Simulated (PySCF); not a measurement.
Radial density of U⁵⁸⁺ (uranium, charge +58)

UHF, [Ar] 3d10 4s2 4p4, high-spin 3P determinant. All numbers are calculated (PySCF 2.14, scalar relativity by spin-free X2C-1e, in an uncontracted even-tempered set (18 s from 8.3 bohr⁻², ratio 2.5; 14 p from 11 bohr⁻², ratio 2.5; 8 d from 19 bohr⁻², ratio 2.5; 4 f from 54 bohr⁻², ratio 2.7; 4 g from 81 bohr⁻², ratio 2.7)).

```json
{"r (bohr)": "0.0118", "4πr²ρ (e/bohr)": "127.6", "4πr²(ρα − ρβ)": "0.6339"}
{"r (bohr)": "0.0199", "4πr²ρ (e/bohr)": "118.6", "4πr²(ρα − ρβ)": "1.6147"}
{"r (bohr)": "0.0334", "4πr²ρ (e/bohr)": "167.9", "4πr²(ρα − ρβ)": "1.9309"}
{"r (bohr)": "0.0562", "4πr²ρ (e/bohr)": "153.8", "4πr²(ρα − ρβ)": "0.0355"}
{"r (bohr)": "0.0946", "4πr²ρ (e/bohr)": "142.1", "4πr²(ρα − ρβ)": "3.1198"}
{"r (bohr)": "0.159", "4πr²ρ (e/bohr)": "117.3", "4πr²(ρα − ρβ)": "0.3642"}
{"r (bohr)": "0.268", "4πr²ρ (e/bohr)": "38.17", "4πr²(ρα − ρβ)": "8.2136"}
{"r (bohr)": "0.450", "4πr²ρ (e/bohr)": "7.619", "4πr²(ρα − ρβ)": "2.8044"}
{"r (bohr)": "0.757", "4πr²ρ (e/bohr)": "0.02074", "4πr²(ρα − ρβ)": "0.0060"}
```

Densities and radii are taken from the X2C orbitals without a picture-change correction, which distorts them close to the nucleus.

Spin-orbit coupling is strong in this species (close to jj coupling), so the high-spin LS determinant is a model state, not a physical level.

The PySCF run behind this needed 12 s on 2 threads of Arm Neoverse V1. The host was shared with other jobs, which can slow a run. Work shared with other runs, such as the integrals, isn't counted.
